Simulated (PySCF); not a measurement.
Geometries of 4 isomers of C3H6BNO2, from PBE0-D3(BJ)/def2-SVP geometry optimisation, gas phase in PySCF. One conformer each, no zero-point energy, no frequencies.

Question: Which isomer lies lowest at this level?
A.
```xyz
13
angstrom
N     -3.420    0.857    0.666
C     -2.451    0.289    0.386
C     -1.215   -0.398    0.028
C     -0.026    0.549   -0.139
B      1.326   -0.189   -0.500
O      1.319   -1.542   -0.619
O      2.504    0.469   -0.698
H     -1.000   -1.156    0.799
H     -1.391   -0.963   -0.901
H     -0.250    1.296   -0.922
H      0.118    1.137    0.785
H      2.192   -1.886   -0.840
H      2.440    1.422   -0.599
```
B.
```xyz
13
angstrom
B      2.290   -0.654   -1.719
N      1.198   -0.461   -0.674
C      0.378   -0.309    0.120
C     -0.645   -0.105    1.144
O     -1.287    1.144    0.995
C     -2.393    1.150    0.224
O     -2.850    0.193   -0.319
H      2.852   -1.698   -1.413
H      1.719   -0.725   -2.797
H      3.022    0.320   -1.618
H     -1.370   -0.932    1.084
H     -0.160   -0.106    2.131
H     -2.799    2.180    0.192
```
C.
```xyz
13
angstrom
N     -2.318   -0.241    0.191
B     -1.337    0.499   -0.884
C      0.120    0.246   -0.384
C      1.240    0.022    0.049
C      2.529   -0.279    0.618
O      2.700   -0.938    1.615
O      3.541    0.253   -0.081
H     -2.183    0.143    1.128
H     -2.119   -1.242    0.242
H     -3.299   -0.122   -0.064
H     -1.567   -0.024   -1.964
H     -1.649    1.680   -0.861
H      4.348   -0.015    0.385
```
D.
```xyz
13
angstrom
C     -2.440   -0.318    0.066
O     -1.164   -0.889    0.203
B     -0.001   -0.221    0.155
C      0.014    1.342   -0.014
N      0.026    2.495   -0.138
O      1.148   -0.906    0.256
C      2.436   -0.347    0.222
H     -2.900   -0.668   -0.871
H     -3.071   -0.646    0.904
H     -2.407    0.784    0.054
H      3.019   -0.838   -0.572
H      2.939   -0.531    1.184
H      2.419    0.738    0.032
```

Answer: A. That is `OB(O)CCC#N`, 22.4 kcal/mol below the next.

```tsv
SMILES	atoms numbered as above	E (Eh)	relative (kcal/mol)	relative (kJ/mol)	dipole (D)
N#CCCB(O)O	[N:1]#[C:2][CH2:3][CH2:4][B:5]([OH:6])[OH:7]	-347.43806	0.0	0.0	4.60
COB(C#N)OC	[CH3:1][O:2][B:3]([C:4]#[N:5])[O:6][CH3:7]	-347.40243	22.4	93.5	1.35
[NH3+][BH2-]C#CC(=O)O	[NH3+:1][BH2-:2][C:3]#[C:4][C:5](=[O:6])[OH:7]	-347.31244	78.8	329.8	5.43
[BH3-][N+]#CCOC=O	[BH3-:1][N+:2]#[C:3][CH2:4][O:5][CH:6]=[O:7]	-347.28476	96.2	402.5	6.66
```

As drawn, the lowest has an O–H bond and a B–O bond, which the highest lacks; the highest has a B–N bond, which the lowest lacks.

Run times: 4 timed runs behind this (PBE0-D3(BJ)/def2-SVP geometry optimisation; inputs of 13 atoms) needed 35 to 89 s of wall time each, on one thread of Arm Neoverse V1 or Arm Neoverse V2. The hosts were shared, so the times are rough.
